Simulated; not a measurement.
Reactions of CH₆GaNO (`[CH3][Ga]([NH2])[OH]`).

Program: an electronic-structure code. Geometries: PBE0-D4/def2-TZVP. ΔE: electronic, gas phase. CBS: MP2 limit from def2 TZ/QZ plus the TZ coupled-cluster correction, frozen cores. This one scheme is used for every species, atoms too. Open shells (•) are unrestricted, without spin–orbit coupling. Spin–orbit coupling would lower the free atoms: a little for C, O; clearly for Ga. For Ga outer-core shells are correlated without core-valence functions, so the limit isn't a true one: a few kJ/mol of doubt a bond, and 10 to 20 or more in all where bonds break to atoms. Scalar relativity is left out up to krypton. One conformer a species, not always the lowest. Close contacts that the SMILES don't draw, and that count in the energies: Al···F 2.14 Å in `FC[BH][AlH2]`.

**Question.** Order these by ΔE at CCSD(T)/CBS, lowest first. (Best estimate.)
A. `[CH3][Ga]([NH2])[OH]` + `FC[BH][AlH2]` → `[CH3][Ga]([NH2])[CH2]F` + `O[BH][AlH2]`
B. `[CH3][Ga]([NH2])[OH]` + CH₄ → `[CH3][Ga]([CH3])[NH2]` + H₂O
C. `[CH3][Ga]([NH2])[OH]` + H₂ → `[NH2][GaH][OH]` + CH₄
D. `[CH3][Ga]([NH2])[OH]` + `CCl` → `[CH3][Ga]([OH])[CH2]Cl` + NH₃
E. `[CH3][Ga]([NH2])[OH]` → `[CH3]`• + `[NH2][Ga][OH]`•
F. `[CH3][Ga]([NH2])[OH]` → C• + Ga• + 6 H• + N• + O•
G. `[CH3][Ga]([NH2])[OH]` + CH₃NH₂ → `N[CH2][Ga]([NH2])[OH]` + CH₄
H. `[CH3][Ga]([NH2])[OH]` + NH₃ → `[NH2][Ga]([NH2])[OH]` + CH₄

**Answer.** H (-38.3 kJ/mol), C (-27.0 kJ/mol), A (-19.0 kJ/mol), G (+15.0 kJ/mol), D (+55.7 kJ/mol), B (+73.8 kJ/mol), E (+363.2 kJ/mol), F (+3497.5 kJ/mol).

Largest T1 diagnostic: 0.016, for `[NH2][Ga][OH]`•.

Wall-clock times of runs on species here (2 to 12 atoms): PBE0-D4/def2-TZVP relaxation (17 runs), 0.15 s to 3.9 min each; PBE0-D4/def2-TZVP vibrational analysis (15 runs), 0.15 s to 3.2 min each. They ran on 2 to 4 threads of various AMD EPYC, Arm Neoverse and Intel Xeon processors (where recorded). Some hosts were shared, and the program was a development build.
